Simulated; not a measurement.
Reactions of CH₄AlNOS (`N=[C](O)[AlH][SH]`).

Computed with an electronic-structure code on PBE0-D4/def2-TZVP structures; ΔE is electronic, products minus reactants. CBS: MP2 limit from def2 TZ/QZ plus the TZ coupled-cluster correction, frozen cores. This one scheme is used for every species, atoms too. DFT in def2-TZVPP. No spin–orbit coupling; open shells (•) take unrestricted orbitals. Spin–orbit coupling would lower the free atoms: a little for Al, C, O, S. For Br outer-core shells are correlated without core-valence functions, so the limit isn't a true one: a few kJ/mol of doubt a bond, and 10 to 20 or more in all where bonds break to atoms. Scalar relativity is left out up to krypton. One conformer a species, not always the lowest.

```
                                                       reaction  PBE0-D4 (eV)  CCSD(T)/CBS(def2) (eV)
            `N=[C](O)[AlH][SH]` + H–F → `[F][AlH][SH]` + `N=CO`         -1.99                   -2.04
           `N=[C](O)[AlH][SH]` + HBr → `[SH][AlH][Br]` + `N=CO`         -1.87                   -1.86
        `N=[C](O)[AlH][SH]` + SiH₄ → `[SiH3][AlH][SH]` + `N=CO`         -0.33                   -0.20
      `N=[C](O)[AlH][SH]` + `CNC` → `C[N](C)[AlH][SH]` + `N=CO`         -1.04                   -1.06
           `N=[C](O)[AlH][SH]` + H₂O → `N=C(O)O` + `[AlH2][SH]`          0.08                    0.25
           `N=[C](O)[AlH][SH]` + H–F → `N=[C](O)[AlH][F]` + H₂S         -0.59                   -0.67
           `N=[C](O)[AlH][SH]` + H–F → `N=C(O)F` + `[AlH2][SH]`          0.21                    0.41
       `N=[C](O)[AlH][SH]` + `NCF` → `FC[NH][AlH][SH]` + `N=CO`         -1.00                   -1.03
           `N=[C](O)[AlH][SH]` → Al• + C• + 4 H• + N• + O• + S•         32.64                   32.67
`N=[C](O)[AlH][SH]` + `[SiH3]S` → `[SiH3][S][AlH][SH]` + `N=CO`         -1.45                   -1.42
```

Largest T1 diagnostic: 0.018, for Al•.

Wall times of runs on species here (2 to 13 atoms): PBE0-D4/def2-TZVPP single point (20 runs), 0.15 to 16 s each on 2 to 4 threads, plus one NVIDIA H100 GPU for one of the runs; PBE0-D4/def2-TZVP vibrational analysis (17 runs), 0.8 s to 3.4 min each on 2 threads. They ran on various AMD EPYC and Arm Neoverse processors (where recorded). Some hosts and some GPUs were shared, so the times are rough. The program was a development build.
